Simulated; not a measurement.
All-electron atom: the radon ion Rn59+ in [Ar] 3d9. Calculated with a radial shooting solver on a logarithmic mesh with Libxc functionals: non-relativistic Kohn-Sham, PBE, spin-polarised, spherical densities, point nucleus; open shells are filled with parallel spins first (spin-orbit coupling, left out, can overturn this in heavy ions); relativity is left out, which matters for an element this heavy.

Normalised radial functions P(r) = r R(r), r in bohr:

```
   r/bohr * 3s up, o 3d down (the largest magnitude, 2.73, reaches the edge; | marks zero, & curves that meet)
 0.001745                             o   *
 0.002165                             o    *
 0.002688                             o    *
 0.003362                             o     *
 0.004173                             o      *
 0.005179                             o       *
 0.006479                             o        *
 0.008042                             o         *
 0.009981                             o        *
  0.01249                             o        *
   0.0155                             |o     *
  0.01923                             |o *
  0.02406                            *|  o
  0.02986                      *      |   o
  0.03706                 *           |      o
  0.04637             *               |         o
  0.05755              *              |             o
  0.07142                   *         |                  o
  0.08936                             |*                      o
   0.1109                             |            *            o
   0.1376                             |                      *  o
   0.1722                             |                      o   *
   0.2137                             |               o      *
   0.2652                             |         o   *
   0.3318                             |   o *
   0.4118                             |o*
   0.5111                             &
```

3s up: eigenvalue -6914.5 eV, 2 radial nodes at r = 0.0226, 0.0881 bohr, <r> = 0.179 bohr, 90 % of the charge inside 0.260 bohr. 3d down: eigenvalue -6269.8 eV, 0 radial nodes, <r> = 0.147 bohr, 90 % of the charge inside 0.225 bohr.

The calculation behind this needed 0.1 s (wall time) on one thread (processor not recorded).
